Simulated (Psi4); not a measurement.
Cl$_{5}$Ta (SMILES [Cl][Ta]([Cl])([Cl])([Cl])[Cl]), singlet, at a GFN2-xTB geometry (such geometries of metal compounds can be far from the true shape) (core potentials on Ta). Base run: HF/def2-SVP in Psi4 1.11.

Geometry (Å):
```xyz
6

Ta     0.0000     0.0000     0.0000
Cl     1.5986    -0.6059     1.5535
Cl    -1.5986     0.6059    -1.5535
Cl     0.2803     2.1702     0.5579
Cl     1.2505    -0.9140    -1.6433
Cl    -1.5308    -1.2562     1.0854
```
Charge 0, spin multiplicity 1.
All else is at Psi4's defaults (density fitting).
Base energy -2353.44334 Eh.

The base run was repeated with changes; each row names its change, and settings that it needs were set with it.

```tsv
change	ΔE vs base (kcal/mol)	<S^2>	SCF cycles	dipole (D)
base	0.000	0.000	9	0.00
charge = 1; multiplicity = 4; reference = restricted open-shell	363.5	-	30	-
charge = 0; multiplicity = 3	86.4	2.027	32	3.86
charge = 0; multiplicity = 5	206.1	6.056	57	0.01
charge = 1; multiplicity = 4	___	___	55	-
charge = 2; multiplicity = 1	___	0.000	34	-
charge = 0; multiplicity = 5; reference = restricted open-shell	217.7	-	41	0.01
charge = -1; multiplicity = 2	___	___	14	-
reference = unrestricted	0.000	0.000	9	0.00
charge = 1; multiplicity = 2; reference = restricted open-shell	270.4	-	22	-
charge = 1; multiplicity = 2	262.8	0.814	22	-
```

### Question
What belongs in the gaps?

### Answer

- charge = 1; multiplicity = 4, ΔE vs base (kcal/mol): 353.0
- charge = 1; multiplicity = 4, <S^2>: 3.813
- charge = 2; multiplicity = 1, ΔE vs base (kcal/mol): 693.8
- charge = -1; multiplicity = 2, ΔE vs base (kcal/mol): -54.49
- charge = -1; multiplicity = 2, <S^2>: 0.756

Open shells are given as the SCF converged; they aren't shown to be the lowest states, and a large step between rows can be another state.

All states are at the same geometry, so the differences are vertical. Another spin state of an ion may lie lower. Anions depend strongly on diffuse functions, and one that lies above the neutral species isn't bound at this level. A row whose <S^2> is well above S(S+1) is a mixture of spin states.
